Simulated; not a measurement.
The hassium ion Hs10+, configuration [Rn] 5f12 (the NIST ground configuration). All-electron calculation, Dirac Kohn-Sham, PBE, spin-unpolarised, spherical densities, point nucleus; open shells are shared between the two j in proportion to 2j + 1. Program: a radial shooting solver on a logarithmic mesh with Libxc functionals.

Normalised radial functions P(r) = r R(r) (large component), r in bohr:

```
   r/bohr * 5d5/2, o 6p1/2 (the largest magnitude, 1.4, reaches the edge; | marks zero, & curves that meet)
0.0009499                             *o
 0.001267                             *o
  0.00169                             *o
 0.002236                             *o
 0.002982                             * o
 0.003977                             * o
 0.005305                             *  o
 0.007019                             *  o
 0.009362                             *   o
  0.01249                             |*   o
  0.01652                             |*   o
  0.02204                             |  * o
  0.02939                             |  o*
   0.0392                             o      *
  0.05186                         o   |         *
  0.06917                      o      |           *
  0.09226                        o    |         *
   0.1221                             |o*
   0.1628                   *         |       o
   0.2172            *                |      o
   0.2896                   *      o  |
   0.3832                o            |        *
   0.5111                      o      |                         *
   0.6817                             |         o                *
    0.902                             |                *    o
    1.203                             |     *             o
    1.605                             |*        o
     2.14                             *  o
    2.832                             &
    3.777                             &
```

5d5/2: eigenvalue -364.33 eV, 2 radial nodes at r = 0.129, 0.337 bohr, <r> = 0.643 bohr, 90 % of the charge inside 0.926 bohr. 6p1/2: eigenvalue -217.47 eV, 4 radial nodes at r = 0.0386, 0.117, 0.269, 0.581 bohr, <r> = 1.05 bohr, 90 % of the charge inside 1.47 bohr.

Run time: the calculation behind this took 0.2 s of wall time on one thread (processor not recorded).
